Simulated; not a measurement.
Starting geometry of a relaxation: TaF5 (intended: bonds Ta1–F2, Ta1–F3, Ta1–F4, Ta1–F5, Ta1–F6), every atom displaced at random, sigma 0.30 A.

```xyz
6

Ta     0.3379     0.0629    -0.2919
F      1.1675    -0.3445     1.0469
F     -1.5350     0.6184    -1.2483
F     -0.1377     1.4003     1.1246
F      0.8988    -0.3161    -1.5403
F     -0.7315    -1.4211     0.9090
```
Charge 0, spin multiplicity 3.

Question: Describe the outcome of relaxing it with B3LYP (VWN5)/def2-TZVP with def2 ECPs, unrestricted.

Answer: After 22 energy evaluations the energy has fallen by 245.7 kcal/mol and the intended bonds are there. The end point (Cs): minimum.

Final geometry:
Bonds (Å): Ta1–F2 2.078, Ta1–F3 1.865, Ta1–F4 1.883, Ta1–F5 1.883, Ta1–F6 2.079; angles (°): F2–Ta1–F3 130.3, F2–Ta1–F4 131.4, F2–Ta1–F5 80.5, F2–Ta1–F6 55.3, F3–Ta1–F4 92.0, F3–Ta1–F5 92.0, F3–Ta1–F6 129.8, F4–Ta1–F5 126.7, F4–Ta1–F6 80.5, F5–Ta1–F6 131.8.

Another start of this set ends 3.21 kcal/mol lower at this level (same bonds; that end against this one: F–Ta 1.87/2.01/2.18 against 1.87/1.88/2.08 Å; sorted bond angles differing by up to 39°, perhaps another electronic state; Cs). At the end point <S²> = 2.01. Spin–orbit coupling is left out, which matters for heavy atoms. The multiplicity was held at 3, which is an excited state: TaF5 is d0, and its ground state, not run here, is a closed-shell singlet trigonal bipyramid. The triplet moves an electron from fluorine to tantalum; the two long bonds and the narrow F2–Ta1–F6 angle suggest that F2 and F6 share the hole in a weak F–F bond, which the distance rule does not count. Bonds are judged by distance (1.2 times the sum of covalent radii, 1.32 for bridging hydrogen, 1.5 where pieces are held stiffly; atoms across a flat four-ring of two O, N, S or halogen bridges, and doubly bridged s-block atoms, are not joined).
